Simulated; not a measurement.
Intended: C₃H₈Si, charge -1, doublet, geometry from GFN2-xTB (a state made from the parent by changing its charge; the spin is typed, not shown lowest) (a gas-phase anion, which may not be bound at this level), HF/6-31G*.

The input:
Input:
```yaml
crystal:
  periodic: [false, false, false]
  atoms:
    - {symbol: C, position_ang: [0.87358950, 0.23056578, 1.03905851]}
    - {symbol: C, position_ang: [1.00653027, -0.63700799, -0.20517026]}
    - {symbol: Si, position_ang: [-0.79415104, -0.26922189, -0.78421052]}
    - {symbol: C, position_ang: [-0.32092081, 1.09362873, 0.64932921]}
    - {symbol: H, position_ang: [1.78597706, 0.79240566, 1.30870886]}
    - {symbol: H, position_ang: [0.61716901, -0.39661291, 1.90276145]}
    - {symbol: H, position_ang: [1.77312593, -0.24608686, -0.88426003]}
    - {symbol: H, position_ang: [1.29036866, -1.67518887, 0.01645795]}
    - {symbol: H, position_ang: [-1.85756528, -0.97356403, -0.00238474]}
    - {symbol: H, position_ang: [-0.87099019, -1.22873330, -2.01722684]}
    - {symbol: H, position_ang: [0.01757697, 2.06345240, 0.26107420]}
    - {symbol: H, position_ang: [-0.99274117, 1.31031528, 1.49451183]}
basis:
  gaussian:
    orbitals: 6-31G*
hamiltonian:
  xc: hf
total_charge: -1
magnetization: {spin_polarized: true, initial_magnetization: 2}
```

Output, abridged:

```
Error: a molecule whose nuclei and cores have a total charge of 40 cannot have a net charge of -1 together with 2 unpaired electrons
```

Question: Diagnose this run.

Answer: initial_magnetization was given the multiplicity, not the unpaired electrons. The program stops before any SCF cycle: `Error: a molecule whose nuclei and cores have a total charge of 40 cannot have a net charge of -1 together with 2 unpaired electrons`. Mend: 1.
```diff
 total_charge: -1
-magnetization: {spin_polarized: true, initial_magnetization: 2}
+magnetization: {spin_polarized: true, initial_magnetization: 1}
```
The mended run converges to -407.05928 Eh.
